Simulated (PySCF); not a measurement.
ClCrO$_{2}$, charge +1, triplet, geometry from GFN2-xTB of the parent state (such geometries of metal compounds can be far from the true shape) (the multiplicity is a formal guess); HF/STO-3G (PySCF).

Here is a job for PySCF.
```python
from pyscf import gto, scf

mol = gto.M(
    atom='''
Cr    0.30551309   -0.01734383    0.39439997
O     1.49897309   -0.68849015   -0.32476441
O    -0.54284806   -0.99267836    1.24350979
Cl   -0.88125379    0.81562353   -0.98915073
''',
    basis='sto-3g',
    charge=1,
    spin=2,
    verbose=5,
)

mf = scf.ROHF(mol)
mf.kernel()
mf.analyze()
```

**Question.** What does PySCF print? Leave out banner, timings and long lists.

**Answer.** 
```
PySCF version 2.14.0

[INPUT] verbose = 5
[INPUT] max_memory = 4000
[INPUT] num. atoms = 4
[INPUT] num. electrons = 56
[INPUT] charge = 1
[INPUT] spin (= nelec alpha-beta = 2S) = 2
[INPUT] symmetry False subgroup None
[INPUT] Mole.unit = angstrom
[INPUT] Symbol           X                Y                Z      unit          X                Y                Z       unit  Magmom
[...]
[INPUT] ---------------- BASIS SET ----------------
[INPUT] l, kappa, [nprim/nctr], expnt,             c_1 c_2 ...
[INPUT] Cl
[...]
                                109.5358542       0.5353281423
                                29.64467686       0.4446345422
[...]
                                9.053563477       0.3995128261
                                2.944499834       0.7001154689
[...]
                                0.5940934274      0.2255954336
                                0.232524141       0.900398426
[...]
                                9.053563477       0.6076837186
                                2.944499834       0.3919573931
[...]
                                0.5940934274      0.5951670053
                                0.232524141       0.462001012
[INPUT] O
[...]
                                23.808861         0.53532814
                                6.4436083         0.44463454
[...]
                                1.1695961         0.39951283
                                0.380389          0.70011547
[...]
                                1.1695961         0.60768372
                                0.380389          0.39195739
[INPUT] Cr
[...]
                                224.4687082       0.5353281423
                                60.74999251       0.4446345422
[...]
                                21.55882749       0.3995128261
                                7.01159981        0.7001154689
[...]
                                2.104563782       0.2175436044
                                0.8120061343      0.9166769611
[...]
                                0.2785605708      0.0196064117
                                0.1230152851      1.131034442
[...]
                                21.55882749       0.6076837186
                                7.01159981        0.3919573931
[...]
                                2.104563782       0.5777664691
                                0.8120061343      0.4846460366
[...]
                                0.2785605708      0.5715227604
                                0.1230152851      0.5498949471
[...]
                                1.29378636        0.6555473627
                                0.4991829993      0.286573259

nuclear repulsion = 301.935460796035
number of shells = 19
number of NR pGTOs = 111
number of NR cGTOs = 37
basis = sto-3g
ecp = {}

******** <class 'pyscf.scf.rohf.ROHF'> ********
method = ROHF
initial guess = minao
damping factor = 0
level_shift factor = 0
DIIS = <class 'pyscf.scf.diis.CDIIS'>
diis_start_cycle = 1
diis_space = 8
diis_damp = 0
SCF conv_tol = 1e-09
SCF conv_tol_grad = None
SCF max_cycles = 50
direct_scf = True
direct_scf_tol = 1e-13
num. doubly occ = 27  num. singly occ = 2
Set gradient conv threshold to 3.16228e-05
E1 = -2837.773139455862  E2 = 902.5847566426042  Ecoul = 992.2457164797014  Exc = -89.66095983709715
init E= -1633.25292201722
cond(S) = 8.905970799323878
[...]
                  Roothaan           | alpha              | beta
  Highest 2-occ = -0.590470228942046 | -0.590470228942032 | -0.590470228942032
  Lowest 0-occ =  -0.0657977902800143 | -0.0657977902800165 | -0.0657977902800165
  1-occ =         -0.556341800695492 | -0.556341800695483 | -0.556341800695483
  1-occ =         -0.156964538404875 | -0.156964538404866 | -0.156964538404866
  Roothaan mo_energy =
[-2.18927330e+02 -1.04100996e+02 -2.65852306e+01 -2.28511122e+01
 -2.28501440e+01 -2.28492356e+01 -2.07642333e+01 -2.07635027e+01
 -1.07482614e+01 -8.18606128e+00 -8.18208673e+00 -8.18202886e+00
 -3.85372663e+00 -2.64616485e+00 -2.60289261e+00 -2.56387961e+00
 -1.61032562e+00 -1.51206190e+00 -1.29778766e+00 -6.88495133e-01
 -6.65771381e-01 -6.61787893e-01 -6.50369167e-01 -6.23563845e-01
 -6.10112333e-01 -6.02205634e-01 -5.90470229e-01 -5.56341801e-01
 -1.56964538e-01 -6.57977903e-02 -4.10610969e-02 -3.73059788e-03
  1.18724356e-02  9.27456226e-02  3.45871920e-01  4.37691690e-01
  5.08175396e-01]
E1 = -2816.107266913112  E2 = 880.6393342145456  Ecoul = 971.195753325817  Exc = -90.55641911127145
cycle= 1 E= -1633.53247190253  delta_E= -0.28  |g|= 1.59  |ddm|= 2.52
[...]
                  Roothaan           | alpha              | beta
  Highest 2-occ = -0.714187886040422 | -0.729654416009821 | -0.663359123266303
  Lowest 0-occ =  -0.451389815110828 | -0.542144770995401 | -0.396021780327655
  1-occ =         -0.661739139422379 | -0.692727528532387 | -0.620502502672138
  1-occ =         -0.538220204354781 | -0.557151086224649 | -0.519885550582073
  Roothaan mo_energy =
[-2.20284462e+02 -1.03977920e+02 -2.79827542e+01 -2.42493857e+01
 -2.42469205e+01 -2.42463334e+01 -2.02874395e+01 -2.02872649e+01
 -1.06741847e+01 -8.11776590e+00 -8.11100358e+00 -8.11025051e+00
 -4.88736957e+00 -3.63426661e+00 -3.63066974e+00 -3.62007149e+00
 -1.53736978e+00 -1.53319965e+00 -1.41004011e+00 -1.10856291e+00
 -1.01078985e+00 -1.01012230e+00 -9.79968916e-01 -9.44915763e-01
 -7.77708675e-01 -7.49982371e-01 -7.14187886e-01 -6.61739139e-01
 -5.38220204e-01 -4.51389815e-01 -3.98922453e-01 -3.52712600e-01
 -3.18709807e-01 -1.67085810e-01  1.34762288e-01  2.19111430e-01
  2.24863336e-01]
E1 = -2887.213000818466  E2 = 959.4370804789032  Ecoul = 1051.2312826365526  Exc = -91.79420215764935
cycle= 2 E= -1625.84045954353  delta_E= 7.69  |g|= 5.44  |ddm|= 3.67

WARN: HOMO 0.270442651451152 >= LUMO -0.502226841687257

                  Roothaan           | alpha              | beta
  Highest 2-occ =  -0.65646127978375 | -0.276809064951037 | -0.230391964625965
  Lowest 0-occ =  -0.502226841687257 |  0.731046651464513 |  0.785378187436333
[...]
converged SCF energy = -1634.38551350768
Total Energy =                       -1634.385513507681480
[...]
0 Cr 4px        -0.01469   0.10305   0.09790   0.04719  -0.00325
0 Cr 4py         0.11931   0.01535   0.01458   0.04450  -0.29200
0 Cr 4pz         0.00400  -0.07915  -0.07519   0.07006  -0.06087
0 Cr 3dxy       -0.03625   0.01790  -0.02992   0.51037   0.16135
0 Cr 3dyz       -0.01169  -0.01801   0.01856   0.71640  -0.03759
0 Cr 3dz^2      -0.09473   0.02200   0.02750   0.15130   0.43434
0 Cr 3dxz       -0.07364  -0.00446  -0.01170   0.23853   0.11890
0 Cr 3dx2-y2    -0.11709  -0.01873  -0.00748  -0.08027   0.67207
1 O 1s          -0.00023   0.00044   0.00039   0.00045  -0.00034
1 O 2s           0.00792  -0.02490  -0.04323  -0.03318   0.06316
1 O 2px         -0.01013  -0.01805  -0.07863   0.00710  -0.09745
1 O 2py         -0.03106   0.12898   0.65783   0.06091  -0.17579
1 O 2pz         -0.15119   0.18252  -0.20665   0.10391   0.09448
2 O 1s          -0.00023  -0.00044  -0.00039   0.00045  -0.00034
2 O 2s           0.00792   0.02490   0.04323  -0.03318   0.06316
2 O 2px         -0.13590  -0.15440   0.29958   0.08604   0.14596
2 O 2py         -0.04981  -0.15467  -0.62494   0.07267  -0.13952
2 O 2pz         -0.05460  -0.05004   0.03695   0.04328  -0.09248
3 Cl 1s         -0.00002   0.00000   0.00000  -0.00001   0.00010
3 Cl 2s          0.00029  -0.00000  -0.00000   0.00085  -0.00231
3 Cl 3s         -0.00155  -0.00000   0.00000  -0.02113   0.03058
3 Cl 2px        -0.00059  -0.00382   0.00132   0.00008  -0.00196
3 Cl 2py        -0.00470  -0.00057   0.00020  -0.00089  -0.00182
3 Cl 2pz        -0.00168   0.00294  -0.00102  -0.00007  -0.00290
3 Cl 3px         0.16006   0.73864  -0.09695   0.01682   0.06372
3 Cl 3py         0.86106   0.11001  -0.01444   0.07392   0.15288
3 Cl 3pz         0.37535  -0.56735   0.07447   0.03624   0.11262
               #31       #32       #33       #34       #35
0 Cr 1s         -0.00000  -0.00035  -0.00000  -0.00028  -0.00046
0 Cr 2s          0.00000   0.00236   0.00000   0.00083   0.00385
0 Cr 3s          0.00000   0.00452  -0.00000   0.00928   0.01545
0 Cr 4s          0.00003   0.35042   0.00000   0.45661   0.46281
0 Cr 2px        -0.00027   0.00029   0.00131   0.00014  -0.00102
0 Cr 2py        -0.00004  -0.00039   0.00020   0.00108  -0.00010
0 Cr 2pz         0.00021   0.00030  -0.00101   0.00039  -0.00135
0 Cr 3px         0.00076   0.00295  -0.00640   0.00728  -0.00783
0 Cr 3py         0.00011   0.00656  -0.00095   0.00661  -0.01530
0 Cr 3pz        -0.00058   0.00511   0.00491   0.01076  -0.01316
0 Cr 4px        -0.07962   0.13002   0.30854   0.14870  -0.41404
0 Cr 4py        -0.01186  -0.02795   0.04596   0.42844  -0.31988
0 Cr 4pz         0.06118   0.16384  -0.23698   0.27670  -0.60109
0 Cr 3dxy       -0.28827  -0.21913   0.48858   0.04950  -0.01551
0 Cr 3dyz        0.09624  -0.23032  -0.42093  -0.09995  -0.05744
0 Cr 3dz^2       0.72499   0.18703   0.20687   0.07608   0.00091
0 Cr 3dxz       -0.24986   0.57399  -0.00451  -0.30101  -0.08948
0 Cr 3dx2-y2    -0.34972   0.09495  -0.27374   0.30450   0.06280
1 O 1s          -0.00020   0.00081   0.00036   0.00124   0.00320
1 O 2s          -0.01161  -0.04021   0.06780  -0.12330  -0.11553
1 O 2px          0.23310  -0.18937  -0.27396   0.06703   0.16382
1 O 2py          0.05829   0.19975   0.00500  -0.34687  -0.05081
1 O 2pz          0.17984  -0.14909   0.24393  -0.07188   0.01365
2 O 1s           0.00020   0.00081  -0.00036   0.00124   0.00320
2 O 2s           0.01161  -0.04021  -0.06780  -0.12331  -0.11553
2 O 2px         -0.10453  -0.13339  -0.29742  -0.02052  -0.01702
2 O 2py         -0.03910   0.20808  -0.09012  -0.35990  -0.07775
2 O 2pz         -0.27863  -0.19203   0.19493  -0.00464   0.15255
3 Cl 1s         -0.00000  -0.00016   0.00000  -0.00008  -0.00048
3 Cl 2s          0.00000   0.00201  -0.00000   0.00184   0.00879
3 Cl 3s         -0.00001  -0.11309  -0.00000  -0.07028  -0.07371
3 Cl 2px         0.00039   0.00291   0.00294   0.00166   0.00571
3 Cl 2py         0.00006  -0.00215   0.00044   0.00164  -0.00660
3 Cl 2pz        -0.00030   0.00338  -0.00226   0.00247   0.00615
3 Cl 3px        -0.06412  -0.22083  -0.14622  -0.06112  -0.11340
3 Cl 3py        -0.00954   0.18401  -0.02178  -0.03183   0.12128
3 Cl 3pz         0.04922  -0.25183   0.11231  -0.08576  -0.12412
               #36       #37
0 Cr 1s          0.00007  -0.00000
0 Cr 2s          0.00026   0.00000
0 Cr 3s         -0.00656   0.00000
0 Cr 4s         -0.18324   0.00000
0 Cr 2px        -0.00085   0.00086
0 Cr 2py         0.00122   0.00013
0 Cr 2pz        -0.00087  -0.00066
0 Cr 3px        -0.01141   0.02865
0 Cr 3py         0.02641   0.00427
0 Cr 3pz        -0.00973  -0.02201
0 Cr 4px        -0.37849   0.70357
0 Cr 4py         0.74333   0.10481
0 Cr 4pz        -0.34861  -0.54039
0 Cr 3dxy       -0.02489  -0.26838
0 Cr 3dyz       -0.01040   0.21370
0 Cr 3dz^2       0.09471  -0.01604
0 Cr 3dxz        0.24472  -0.02663
0 Cr 3dx2-y2     0.03912   0.09147
1 O 1s          -0.00327   0.00421
1 O 2s           0.07242  -0.05561
1 O 2px         -0.09888   0.12786
1 O 2py         -0.01925  -0.10688
1 O 2pz          0.13080  -0.06590
2 O 1s          -0.00327  -0.00421
2 O 2s           0.07242   0.05561
2 O 2px          0.15198   0.07380
2 O 2py          0.01812   0.13692
2 O 2pz         -0.06188  -0.08899
3 Cl 1s         -0.00033  -0.00000
3 Cl 2s          0.00519   0.00000
3 Cl 3s          0.01882  -0.00000
3 Cl 2px         0.00436   0.00339
3 Cl 2py        -0.00090   0.00050
3 Cl 2pz         0.00550  -0.00260
3 Cl 3px        -0.06625  -0.04431
3 Cl 3py         0.01717  -0.00660
3 Cl 3pz        -0.08292   0.03403
 ** Mulliken pop on meta-lowdin orthogonal AOs  **
 ** Mulliken pop  **
[...]
 ** Mulliken atomic charges  **
charge of    0Cr =      1.78255
charge of    1O =     -0.22447
charge of    2O =     -0.22448
charge of    3Cl =     -0.33360

WARN: System has nonzero charge 1; the dipole moment is origin-dependent.
Location of origin: [0. 0. 0.]

Dipole moment(X, Y, Z, Debye):  2.71754,  0.57497,  3.64959
```
